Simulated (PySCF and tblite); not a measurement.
Values are calculated unless marked as measured or tabulated.
Conformer ensemble of C₆H₅FO, numbered as in [OH:1][c:2]1[cH:3][cH:4][cH:5][cH:6][c:7]1[F:8]

Free energies: PBE0-D3(BJ)/def2-TZVP on PBE0-D3(BJ)/def2-SVP structures plus GFN2-xTB thermal terms, symmetry and mirror images included. Conformers within 4 kcal/mol (GFN2-xTB free energy) were kept, 5 at most. GIAO shieldings: PBE0/pcSseg-1. Shifts are against TMS (¹H), TMS (¹³C), CFCl3 (¹⁹F) at the same level. Programs: PySCF with density fitting and tblite.

Torsions listed: H1–O1–C2–C3.

| conformer | shape | symmetry | E(GFN2) kcal/mol | E(DFT) kcal/mol | G(298.15 K) kcal/mol | weight % | dipole D |
| --- | --- | --- | --- | --- | --- | --- | --- |
| 1 | 180° | Cs | 0.00 | 0.00 | 0.00 | 98.6 | 0.65 |
| 2 | 0° | Cs | 2.46 | 2.60 | 2.52 | 1.4 | 2.52 |

Weights (%) against temperature:

```
 T (K)     1    2  S(mix) cal/mol/K
   200  99.8  0.2              0.03
   250  99.4  0.6              0.07
298.15  98.6  1.4              0.15
   350  97.3  2.7              0.24
   400  95.9  4.1              0.34
```

Averaged shifts at 298.15 K. ¹H: 7.17 (H4, 1H), 7.16 (H6, 1H), 7.12 (H3, 1H), 6.88 (H5, 1H) ppm. ¹³C: 156.8 (C7), 150.6 (C2), 130.5 (C4), 123.9 (C5), 121.0 (C3), 120.0 (C6) ppm. ¹⁹F: -158.2 (F8) ppm.

Coordinates of conformer 1 (Å):

```xyz
13

O     2.235    1.067   -0.194
C     1.003    0.533   -0.111
C    -0.110    1.229   -0.583
C    -1.381    0.663   -0.488
C    -1.559   -0.599    0.077
C    -0.453   -1.306    0.552
C     0.801   -0.733    0.451
F     1.896   -1.377    0.896
H     2.862    0.433    0.176
H     0.045    2.216   -1.023
H    -2.243    1.220   -0.861
H    -2.556   -1.038    0.150
H    -0.547   -2.297    1.001
```

Coordinates of conformer 2 (Å):

```xyz
13

O     2.395    0.665   -0.029
C     1.103    0.287   -0.025
C     0.640   -0.913    0.518
C    -0.717   -1.236    0.486
C    -1.632   -0.360   -0.091
C    -1.182    0.844   -0.637
C     0.166    1.158   -0.601
F     0.600    2.305   -1.119
H     2.925   -0.022    0.389
H     1.360   -1.601    0.972
H    -1.054   -2.180    0.918
H    -2.695   -0.607   -0.119
H    -1.867    1.558   -1.099
```

H on N, O and S are left out: they exchange, and hydrogen bonds move them by several ppm. Unscaled ¹⁹F shifts at such levels can be off by tens of ppm; differences between conformers or isomers are more reliable. Shifts are unscaled: against experiment ¹³C can be off by 15 ppm or more and ¹H by 0.8 ppm.

Search and properties took 75 s on 1 thread of Arm Neoverse V1 (shared host) (rough), launched as `OMP_NUM_THREADS=1 python ens_run.py task.json out`.
